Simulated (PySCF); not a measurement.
Compound: C2H10BNO.
Cartesian coordinates in Å at the PBE0-D3(BJ)/def2-SVP level; atoms count from 1:
```xyz
15
C2H10BNO angstrom
C     -2.3951   -0.0608   -0.1931
C     -0.9554    0.0633    0.2556
O     -0.1169   -0.5649   -0.6601
B      1.2450   -0.7932   -0.3148
N      2.0677    0.6231   -0.7144
H     -3.0779    0.4405    0.5100
H     -2.6792   -1.1219   -0.2624
H     -2.5277    0.3872   -1.1898
H     -0.8304   -0.3749    1.2665
H     -0.7073    1.1460    0.3651
H      1.7831   -1.6211   -1.0440
H      1.4845   -0.9328    0.8876
H      3.0724    0.5202   -0.5700
H      1.8979    0.8297   -1.6997
H      1.7438    1.4207   -0.1660
```

The closed-shell ground state was solved at several levels (PySCF, density fitting, gas phase, non-relativistic).

| level | basis functions | total energy (Eh) | HOMO (eV) | LUMO (eV) | gap (eV) | dipole (D) |
| --- | --- | --- | --- | --- | --- | --- |
| KT2/pcSseg-1 | 135 | -240.8759 | -5.52 | -0.65 | 4.87 | 5.12 |
| KT3/pcSseg-1 | 135 | -240.6166 | -5.54 | -0.80 | 4.74 | 5.13 |
| PBE0/STO-3G | 35 | -233.8110 | -2.88 | 8.05 | 10.93 | 5.72 |
| PBE0/IGLO-III | 275 | -236.9140 | -6.92 | -0.22 | 6.70 | 5.05 |
| LC-wPBE/pcSseg-1 | 135 | -236.9324 | -9.61 | 2.54 | 12.15 | 5.40 |

(1) What might HF/pcSseg-1 (135 basis functions) give for the same quantities?

(2) Over all these levels, which gives the widest orbital gap and which the narrowest?

(3) How far do the dipole and the HOMO energy spread over the levels?

Answers

(1) Total energy -235.5493 Eh, HOMO -10.77 eV, LUMO 3.24 eV, gap 14.01 eV, dipole 5.43 D.

(2) HF/pcSseg-1 (Hartree–Fock, all exact exchange) has the widest, 14.01 eV, and KT3/pcSseg-1 (GGA) the narrowest, 4.74 eV. The two share the basis. From the narrowest to the widest the HOMO moves by -5.23 eV and the LUMO by +4.04 eV.

(3) The dipole runs from 5.05 to 5.72 D (mean 5.31 D) and the HOMO from -10.77 to -2.88 eV.

One conformer stands for the species.

Wall times with 15 atoms in the input: PBE0/STO-3G NMR shielding, 2.7 s; HF/pcSseg-1 NMR shielding, 4.8 s; LC-wPBE/pcSseg-1 NMR shielding, 17 s; KT2/pcSseg-1 NMR shielding, 17 s; KT3/pcSseg-1 NMR shielding, 17 s; PBE0/IGLO-III NMR shielding, 37 s. They ran on one thread of Arm Neoverse V1 or Arm Neoverse V2. This isn't a like-for-like benchmark. The hosts were shared with other jobs, which can slow a run.
